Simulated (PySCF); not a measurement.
## Cf⁹⁵⁺ (californium, charge +95) across methods

[He] 2s1, 2S determinant. Calculation: PySCF 2.14, in an even-tempered Gaussian basis (17 s from 91 bohr⁻², ratio 2.2; 8 p from 140 bohr⁻², ratio 2.4; 5 d from 410 bohr⁻², ratio 2.4; 5 f from 620 bohr⁻², ratio 2.4; 4 g from 930 bohr⁻², ratio 2.4); the spin-free X2C one-electron Hamiltonian (Gaussian nucleus).

```csv
method,E (hartree),mean ε 1s α (eV),mean ε 1s β (eV),mean ε 2s α (eV),Σ⟨r²⟩ (bohr²),⟨S²⟩
r2SCANh,-12609.60,-149725.8,-149657.9,-38359.8,0.003282,0.750
PBE,-12611.22,-149559.3,-149502.1,-38330.7,0.003281,0.750
TPSSh,-12610.41,-149690.0,-149622.7,-38355.7,0.003281,0.750
r2SCAN,-12609.84,-149645.0,-149584.6,-38342.3,0.003282,0.750
UHF,-12607.39553,-150452.4,-150316.9,-38516.7,0.003282,0.750
PBE0,-12610.27,-149782.7,-149706.0,-38377.3,0.003281,0.750
```

Question: Estimate the same row for LDA.

Answer: E (hartree) = -12596.85; mean ε 1s α (eV) = -149418.3; mean ε 1s β (eV) = -149356.1; mean ε 2s α (eV) = -38298.1; Σ⟨r²⟩ (bohr²) = 0.003285; ⟨S²⟩ = 0.750.
